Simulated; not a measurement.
Results of a calculation; reference values are marked as such.
Question: Es, 99 electrons, occupied as [Rn] 5f(up 7, down 4) 7s2. Level of theory: scalar-relativistic Kohn-Sham, LDA (Slater exchange, Perdew-Wang correlation), spin-polarised, spherical densities, finite nucleus; Fermi nuclear charge, rms radius 5.85 fm (estimated from 0.836 A^(1/3) + 0.57 fm) (a radial shooting solver on a logarithmic mesh with Libxc functionals). Some entries of the table are withheld. Estimate them.

orbital  occ.  eigenvalue (eV)  <1/r> (bohr^-1)
1s down     1        -138887.1            140.7
1s up       1        -138887.1            140.7
2s up       1        -26729.86            33.23
2s down     1        -26729.83            33.23
2p up       3        -21598.40            26.55
2p down     3        -21598.37            26.55
3s up       1        -6903.483            12.16
3s down     1        -6903.091            12.16
3p up       3        -5502.770            10.31
3p down     3        -5502.359            10.31
3d up       5        -4418.953            9.473
3d down     5        -4418.616            9.473
4s up       1        -1830.035            5.330
4s down     1        -1829.745            5.330
4p up       3        -1373.719            4.591
4p down     3        -1373.450            4.591
4d up       5        -961.2980            4.143
4d down     5        -961.0008            4.143
4f up       7        -541.2458            3.805
4f down     7        -540.8339            3.805
5s up       1        -419.1293            2.465
5s down     1        -417.9106            2.468
5p up       3        -272.8142            2.098
5p down     3        -271.3182            2.100
5d up       5        -132.2983            1.759
5d down     5        -130.6035            1.761
6s up       1         -58.8796              (1)
6s down     1         -57.4156              (2)
6p up       3         -25.2499              (3)
6p down     3         -24.2215              (4)
5f up       7          -5.4378            1.176
7s up       1          -4.2687           0.3265
7s down     1          -4.1375           0.3215
5f down     4          -3.8687            1.162

Answer: 
(1) 6s up <1/r> (bohr^-1): 1.042
(2) 6s down <1/r> (bohr^-1): 1.037
(3) 6p up <1/r> (bohr^-1): 0.7950
(4) 6p down <1/r> (bohr^-1): 0.7868

Run time: the run behind this took 0.39 s (wall time) on one thread (processor not recorded).
